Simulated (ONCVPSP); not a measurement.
Reading a pseudo-wave (actinium (Ac))

Columns: radius, all-electron u(r) and pseudo u(r) of the 6d shell (level -2.25 eV) of actinium in the configuration [Xe] 4f14 5d10 6s2 6p6 6d1 7s2; PBE, scalar-relativistic, ONCV scheme, ONCVPSP 4.0.1.

```json
{"r (bohr)": "0.152", "all-electron": "-0.0228", "pseudo": "0.0005"}
{"r (bohr)": "0.305", "all-electron": "0.1529", "pseudo": "0.0042"}
{"r (bohr)": "0.458", "all-electron": "-0.0271", "pseudo": "0.0141"}
{"r (bohr)": "0.610", "all-electron": "-0.2037", "pseudo": "0.0327"}
{"r (bohr)": "0.762", "all-electron": "-0.2527", "pseudo": "0.0616"}
{"r (bohr)": "0.915", "all-electron": "-0.1969", "pseudo": "0.1011"}
{"r (bohr)": "1.068", "all-electron": "-0.0858", "pseudo": "0.1494"}
{"r (bohr)": "1.220", "all-electron": "0.0415", "pseudo": "0.2042"}
{"r (bohr)": "1.372", "all-electron": "0.1646", "pseudo": "0.2635"}
{"r (bohr)": "1.525", "all-electron": "0.2735", "pseudo": "0.3251"}
{"r (bohr)": "1.678", "all-electron": "0.3637", "pseudo": "0.3859"}
{"r (bohr)": "1.830", "all-electron": "0.4342", "pseudo": "0.4418"}
{"r (bohr)": "1.982", "all-electron": "0.4871", "pseudo": "0.4895"}
{"r (bohr)": "2.135", "all-electron": "0.5248", "pseudo": "0.5262"}
{"r (bohr)": "2.288", "all-electron": "0.5496", "pseudo": "0.5509"}
{"r (bohr)": "2.440", "all-electron": "0.5637", "pseudo": "0.5647"}
{"r (bohr)": "2.592", "all-electron": "0.5695", "pseudo": "0.5700"}
{"r (bohr)": "2.745", "all-electron": "0.5689", "pseudo": "0.5690"}
{"r (bohr)": "2.898", "all-electron": "0.5633", "pseudo": "0.5633"}
{"r (bohr)": "3.050", "all-electron": "0.5540", "pseudo": "0.5540"}
{"r (bohr)": "3.202", "all-electron": "0.5420", "pseudo": "0.5420"}
{"r (bohr)": "3.355", "all-electron": "0.5280", "pseudo": "0.5279"}
{"r (bohr)": "3.508", "all-electron": "0.5124", "pseudo": "0.5124"}
{"r (bohr)": "3.660", "all-electron": "0.4959", "pseudo": "0.4959"}
{"r (bohr)": "3.812", "all-electron": "0.4787", "pseudo": "0.4787"}
{"r (bohr)": "3.965", "all-electron": "0.4609", "pseudo": "0.4609"}
```

(1) How many radial nodes do the two functions have?

(2) At about which radius was the pseudo-wave matched?

(3) Is the pseudo-wave norm-conserving?

Results:

(1) The all-electron 6d function has n − l − 1 = 3; the pseudo-wave has 0, since the states of the same l below it are removed with the core.

(2) 3.00 bohr. The columns agree to 0.0005 from 2.59 bohr on; several derivatives are matched, so the curves merge somewhat inside the radius.

(3) Yes: the ONCV scheme keeps the norm inside the radius equal to the all-electron one, which fixes the energy derivative of the logarithmic derivative at the level.

Cost: the ONCVPSP run behind this took 6.7 s of wall time on one thread (processor not recorded).
